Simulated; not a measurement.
Reactions of C2H6N2, SMILES `C=C(N)N`.

Computed with an electronic-structure code on PBE0-D4/def2-TZVP structures; ΔE is electronic, products minus reactants. CCSD(T)/CBS is the MP2 limit (def2-TZVPP, def2-QZVPP) plus CCSD(T) − MP2 in def2-TZVPP, frozen cores. This one scheme is used for every species, atoms too. Functionals use def2-TZVPP. No spin–orbit coupling; open shells (•) take unrestricted orbitals. Spin–orbit coupling would lower the free atoms: a little for C. def2 core potentials past Kr. Bonds to I are less sure, by a few kJ/mol each and by 10 to 20 or more in all where they break to atoms, as the def2 sets lack core-valence functions. One conformer a species, not always the lowest.

```
                                     reaction  CCSD(T)/def2-SVP (kJ/mol)  r2SCAN-D4 (kJ/mol)  CCSD/CBS(def2) (kJ/mol)  HF/CBS(def2) (kJ/mol)  CCSD(T)/CBS(def2) (kJ/mol)
             `C=C(N)N` + HI → `C=C(N)I` + NH₃                         39                  19                       13                     37                           8
                          `C=C(N)N` → `CNC=N`                         -2                  11                       13                      8                          12
               `C=C(N)N` → 2 C• + 6 H• + 2 N•                       3587                3819                     3753                   2632                        3816
`C=C(N)N` + `[SiH3]S` → `C=C(N)S[SiH3]` + NH₃                         14                   6                        5                     28                           0
                        `C=C(N)N` → `N/C=C\N`                         28                  30                       26                     34                          25
```

Largest T1 diagnostic: 0.013, for `CNC=N`.

Wall-clock times of runs on species here (2 to 12 atoms): PBE0-D4/def2-TZVPP single point (8 runs), 0.35 to 3.1 s each; r2SCAN-D4/def2-TZVPP single point (8 runs), 0.8 to 4.9 s each; PBE0-D4/def2-TZVP relaxation (8 runs), 2 to 31 s each; PBE0-D4/def2-TZVP vibrational analysis (8 runs), 3.6 s to 2.4 min each. They ran on 2 to 4 threads of various AMD EPYC, Arm Neoverse and Intel Xeon processors (where recorded). Some hosts were shared, and the program was a development build.
